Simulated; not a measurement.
Cr2+, configuration [Ne] 3s2 3p5.75 3d4 4d0.25 (fractional occupations, a model configuration). Calculated with a radial shooting solver on a logarithmic mesh with Libxc functionals: non-relativistic Kohn-Sham, PBEsol, spin-unpolarised, spherical densities, point nucleus.

X-ray form factor f0, the Fourier transform of the density (f0(0) = 22):

sin(theta)/lambda (1/angstrom)  f0 (electrons)
0.05                                    21.614
0.1                                     20.670
0.15                                    19.421
0.2                                     17.976
0.25                                    16.442
0.3                                     14.928
0.4                                     12.246
0.5                                     10.203
0.6                                      8.767
0.8                                      7.099
1                                        6.133
1.25                                     5.126
1.5                                      4.175
2                                        2.690

Timing: the run behind this needed 0.08 s (wall time) on one thread (processor not recorded).
